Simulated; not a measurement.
Reactions of C2H7GaS (`CS[CH2][GaH2]`).

Gas-phase electronic energies from the program, PBE0-D4/def2-TZVP geometries. CBS: MP2 limit from def2 TZ/QZ plus the TZ coupled-cluster correction, frozen cores. This one scheme is used for every species. For Ga outer-core shells are correlated without core-valence functions, which leaves a few kJ/mol of doubt a bond. Scalar relativity is left out up to krypton. Each species was taken in one conformer, which may not be the lowest. Close contacts that the SMILES don't draw, and that count in the energies: Ga···S 2.54 Å in `CS[CH2][GaH2]`; S···Ga 2.67 Å in `[CH3][GaH][CH2]S`.

Task: Order these by ΔE at CCSD(T)/CBS, lowest first. (Best estimate.)
A. `CS[CH2][GaH2]` → `[CH3][GaH][CH2]S`
B. `CS[CH2][GaH2]` + H₂O → `CSCO` + `[GaH3]`
C. `CS[CH2][GaH2]` + `[SiH3]CS` → `[SiH3]C[S][GaH2]` + `CSC`
D. `CS[CH2][GaH2]` + CH₃OH → `COCSC` + `[GaH3]`

Result: C (-22.3 kcal/mol), A (-7.8 kcal/mol), D (+18.5 kcal/mol), B (+23.0 kcal/mol).

Largest T1 diagnostic: 0.013, for `[SiH3]C[S][GaH2]`.

Wall times of runs on species here: PBE0-D4/def2-TZVP vibrational analysis (9 runs), 0.8 s to 3.2 min each. They ran on 2 to 4 threads of various AMD EPYC, Arm Neoverse and Intel Xeon processors (where recorded). Some shared hosts; development build.
